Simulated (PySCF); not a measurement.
# 17O chemical shifts

All values are calculated (PySCF): shielding tensors at PBE0/pcSseg-1 (GIAO), geometry from GFN2-xTB. Fast rotation and ring inversion assumed for equivalent nuclei, non-relativistic Hamiltonian, a single conformation, gas phase.

Shieldings were converted by a linear fit to measured shifts: 17O (scatter 10.7 ppm rms, 12.2 ppm with the 3 outliers that the fit left out vs liquid water, solution or neat liquid). Occasional misses reach two or three times the rms, and more in compound classes unlike the fitted ones.

**Question.** Give the 17O shifts of `[SiH3]C[Si@H]([SiH3])O[SiH3]`, `CCC1=C[C@@](CO)(OC)C1`.

**Answer.** 
```csv
compound,environment,δ (ppm)
[SiH3]C[Si@H]([SiH3])O[SiH3],oxygen bonded to 2 Si,-28.2
[CH3:1][CH2:2][C:3]1=[CH:4][C@@:5]([CH2:6][OH:7])([O:8][CH3:9])[CH2:10]1,O8: ether oxygen,-10.8
[CH3:1][CH2:2][C:3]1=[CH:4][C@@:5]([CH2:6][OH:7])([O:8][CH3:9])[CH2:10]1,O7: alcohol oxygen,-25.3
```

**Question.** Match the shifts 319.0, 250.8, 77.1, 25.9, -14.1, -53.4 ppm to `[SiH3][C@H](Cl)[SiH2]c1ccco1`, `CO[Si@@H]([SiH3])[SiH2][SiH3]`, `CO/C(F)=C(\C)F`, `N#CC1(OC(F)(F)F)CC1`, `Cc1cc(C(F)(F)F)on1`, `C[Si@](O)([SiH2]N)[SiH2][SiH3]`.

**Answer.** 319.0: Cc1cc(C(F)(F)F)on1 (aromatic ring oxygen); 250.8: [SiH3][C@H](Cl)[SiH2]c1ccco1 (aromatic ring oxygen); 77.1: N#CC1(OC(F)(F)F)CC1 (ether oxygen); 25.9: CO/C(F)=C(\C)F (ether oxygen); -14.1: C[Si@](O)([SiH2]N)[SiH2][SiH3] (oxygen bonded to Si, H); -53.4: CO[Si@@H]([SiH3])[SiH2][SiH3] (oxygen bonded to C, Si).

Cost: 8 timed runs behind this (PBE0/pcSseg-1 NMR shielding; inputs of 13 to 24 atoms) took 11 to 83 s of wall time each (median 41 s), on one thread of various Arm Neoverse and Intel Xeon processors (where recorded). Some hosts were shared with other jobs.
